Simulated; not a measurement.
Total energies of CH6BFOSi, SMILES `FCOB[SiH3]`.

Z-matrix (Å, degrees):
```
C
O 1 1.391
F 1 1.366 2 109.6
H 1 1.091 2 107.8 3 -117.7
H 1 1.094 2 111.3 3 119.1
B 2 1.356 1 121.8 3 -70.4
Si 6 2.034 2 126.5 1 -1.4
H 6 1.200 2 114.0 1 177.7
H 7 1.490 6 108.0 2 107.5
H 7 1.490 6 115.5 2 -13.7
H 7 1.489 6 109.1 2 -135.7
```

Total charge 0; spin multiplicity 1. All single points use the PBE0-D4/def2-TZVP geometry. It is one conformer, not always the lowest. Basis def2-TZVPP, the Gaussian-basis code of the program.

RPA on PBE orbitals: Hartree–Fock energy of these orbitals -529.34058 Eh, correlation -1.45691 Eh (frozen core).

```tsv
functional	energy without D4 (Eh)	D4 term (kJ/mol)
LDA (SPW92)	-528.22856	–
PBE	-530.81413	-19.6
BLYP	-531.18139	-43.2
B97M-V	-531.11958	–
PBE0	-530.85678	-16.5
B3LYP	-531.27595	-31.4
r2SCANh	-531.07953	-5.2
HSE06 (plane-wave form)	-530.83829	-15.3
BHLYP	-531.13424	-23.3
B2PLYP	-530.95505	–
```

Give the same for revPBE, r2SCAN, r2SCAN0, CAM-B3LYP, LC-ωPBE, ωB97X-V, ωB97M-V, PBE-QIDH. (An estimate is asked.)

Computed: 
| functional | energy without D4 (Eh) | D4 term (kJ/mol) |
| --- | --- | --- |
| revPBE | -531.09959 | -61.6 |
| r2SCAN | -531.09319 | -4.9 |
| r2SCAN0 | -531.06036 | -5.7 |
| CAM-B3LYP | -531.16507 | -16.7 |
| LC-ωPBE | -531.00849 | – |
| ωB97X-V | -531.12325 | – |
| ωB97M-V | -531.13261 | – |
| PBE-QIDH | -530.73956 | – |

B3LYP takes the VWN-RPA correlation (the form of Gaussian; ORCA's B3LYP/G). HSE06 is the plane-wave form, built on full-range PBE exchange. The double hybrids freeze the cores in their second-order part.

LC-ωPBE has ω = 0.4 bohr⁻¹.

Wall times of runs on this molecule (11 atoms): PBE0-D4/def2-TZVPP single point, 1.9 s; LC-wPBE/def2-TZVPP single point, 3.7 s; B97M-V/def2-TZVPP single point, 5 s; wB97M-V/def2-TZVPP single point, 10 s; PBE0-D4/def2-TZVP relaxation, 61 s; PBE0-D4/def2-TZVP vibrational analysis, 2.7 min. They ran on 4 threads of virtual AMD Turin. The hosts were shared, so the times are rough. The program was a development build.
